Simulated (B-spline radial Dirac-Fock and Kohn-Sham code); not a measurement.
The computed values come from a radial finite-basis atomic code: multi-electron Dirac-Fock with separately optimised hole states, Breit and Lamb-shift corrections added in first order. Free atoms and ions in their tabulated ground configurations, energies from the vacuum level.

Question: Order these levels by binding energy, lowest first.
A. Hg²⁺ 2s
B. Tm²⁺ 2p1/2
C. Sg³⁺ 3p1/2
D. Os²⁺ 2p3/2
E. Os 2p1/2
F. Tl³⁺ 2p3/2

Answer: C (8287.7 eV), B (9632.5 eV), D (10901.6 eV), E (12397.1 eV), F (12694.4 eV), A (14877.1 eV).
